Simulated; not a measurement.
Pulling on the N4–H6 bond in CH6GaN (SMILES C[NH][GaH2]) (multiplicity 1 held, fragments rigid). Energies count from the point at 1.009 Å.
Geometry at that point (charge 0, multiplicity 1):
```json
[
 {"atom": "Ga", "x (Å)": "-0.3855", "y (Å)": "0.5922", "z (Å)": "0.3855"},
 {"atom": "H", "x (Å)": "-0.3562", "y (Å)": "1.0406", "z (Å)": "1.8809"},
 {"atom": "H", "x (Å)": "-1.2133", "y (Å)": "1.2178", "z (Å)": "-0.7828"},
 {"atom": "N", "x (Å)": "0.6695", "y (Å)": "-0.8300", "z (Å)": "-0.0561"},
 {"atom": "C", "x (Å)": "0.8330", "y (Å)": "-1.4498", "z (Å)": "-1.3590"},
 {"atom": "H", "x (Å)": "1.2244", "y (Å)": "-1.2702", "z (Å)": "0.6625"},
 {"atom": "H", "x (Å)": "0.5315", "y (Å)": "-2.5034", "z (Å)": "-1.3571"},
 {"atom": "H", "x (Å)": "1.8687", "y (Å)": "-1.4006", "z (Å)": "-1.7140"},
 {"atom": "H", "x (Å)": "0.2115", "y (Å)": "-0.9335", "z (Å)": "-2.0923"}
]
```

Restricted levels (R-, RO-) in cc, def2 and unpolarised 6-31G sets keep to the state of the molecule at rest. Unrestricted levels (U-) break spin symmetry where that is lower. Of the coupled-cluster curves, these end over 12 kcal/mol above U-CCSD(T), on another limit or by the restricted method's failure: R-CCSD/cc-pVDZ. Levels need not reach the same state.

Cores are frozen in the correlated methods. Filled d and f shells under p-block atoms count as core.

Run with an electronic-structure code (Gaussian basis) for Hartree–Fock, density functionals and correlated methods.

Energies in kcal/mol.

```csv
R (Å),U-HF/cc-pVDZ,U-MP2/cc-pVDZ,R-SCS-MP2/cc-pVDZ,R-CCSD/cc-pVDZ,U-CCSD(T)/cc-pVDZ
0.807,34.3,38.1,38.1,37.9,38.3
0.908,6.3,8.2,8.2,8.1,8.3
1.009,0.0,0.0,0.0,0.0,0.0
1.110,5.3,3.5,3.4,3.5,3.3
1.211,16.6,13.0,12.8,12.9,12.4
1.362,38.1,31.9,31.5,31.4,30.4
1.513,60.5,56.4,51.3,50.6,49.1
1.766,80.7,95.9,80.7,78.4,76.7
2.018,87.9,109.6,103.8,98.8,96.8
2.321,90.8,115.4,123.3,114.5,109.8
2.724,91.4,120.5,137.3,125.4,117.9
3.229,90.7,120.1,140.1,130.7,117.7
```

Doubts at one or more of the structures used: a spin-contaminated determinant (U-HF/cc-pVDZ, U-MP2/cc-pVDZ, U-CCSD(T)/cc-pVDZ); a restricted determinant that unrestricted orbitals would lower (R-SCS-MP2/cc-pVDZ, R-CCSD/cc-pVDZ); other coupled-cluster roots lie near (R-CCSD/cc-pVDZ); T1 above 0.05 (R-CCSD/cc-pVDZ, U-CCSD(T)/cc-pVDZ).

The program is a code for electronic structure.
